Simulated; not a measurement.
All-electron atom: Sm I in [Kr] 4d10 4f6 5s2 5p5 6s2 7s1 (not the ground configuration). All-electron calculation, scalar-relativistic Kohn-Sham, BLYP, spin-unpolarised, spherical densities, finite nucleus; Fermi nuclear charge, rms radius 5.0819 fm. Program: a radial shooting solver on a logarithmic mesh with Libxc functionals.

Local quantities along the radius. ELF = 1/(1 + alpha^2) is the electron localisation function; alpha = (tau - tau_W)/tau_unif compares the Pauli kinetic energy density with that of the uniform gas. tau is taken from the large components.

```
   r/bohr * ELF (the largest magnitude, 1, reaches the edge; | marks zero)
 0.001338 |                                                      *
 0.001873 |                                                      *
   0.0026 |                                                      *
 0.003638 |                                                      *
 0.005091 |                                                      *
 0.007124 |                                                      *
  0.00997 |                                                     *
  0.01395 |                                                   *
  0.01937 |                                          *
   0.0271 |                      *
  0.03792 |                  *
  0.05307 |                                  *
  0.07426 |                                        *
   0.1039 |                        *
   0.1454 |                     *
   0.2019 |                                       *
   0.2825 |                              *
   0.3953 |            *
   0.5531 |                                      *
    0.774 |                              *
    1.083 |                *
    1.503 |                             *
    2.104 |                *
    2.944 |        *
     4.12 |                                *
    5.765 |*
    8.067 |              *
     11.2 |                                                      *
    15.67 |                                                      *
    21.93 |                                                      *
```

On this mesh the ELF has minima near r = 0.032, 0.12, 0.40, 1.1, 2.5, 6.8 bohr, which separate the shells, and maxima near 0.074 (0.74), 0.24 (0.74), 0.55 (0.71), 1.5 (0.54), 4.1 (0.60).

Time and hardware: the run behind this took 0.23 s of wall time on one thread (processor not recorded).
